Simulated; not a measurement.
The numbers below are computed, except where a source is named.
Task: Coherent X-ray form factor from a spherical all-electron density. Code: a radial shooting solver on a logarithmic mesh with Libxc functionals. Model: scalar-relativistic Kohn-Sham, PBE, spin-polarised, spherical densities, finite nucleus; Fermi nuclear charge, rms radius of each element as measured or else 0.836 A^(1/3) + 0.57 fm.

sin(theta)/lambda (1/angstrom)  f0 (electrons)
0.05                                    83.843
0.1                                     80.770
0.15                                    76.663
0.2                                     72.324
0.25                                    68.185
0.3                                     64.373
0.4                                     57.610
0.5                                     51.724
0.6                                     46.612
0.8                                     38.481
1                                       32.334
1.25                                    26.275
1.5                                     21.628
2                                       16.058

The species is in the configuration that NIST lists as its ground one. Which atom or ion scatters so?

Result: The radon ion Rn+, [Hg] 6p(up 2.5, down 2.5). Extrapolating in s^2 from the first two rows gives f0(0) = 84.9, near the electron count 85; among species with that count, the fall with angle is slower the higher Z, and the table is that of Z = 86; from so few rows the species is fixed only to a neighbour or two.

Time and hardware: the run behind this took 0.32 s of wall time on one thread (processor not recorded).
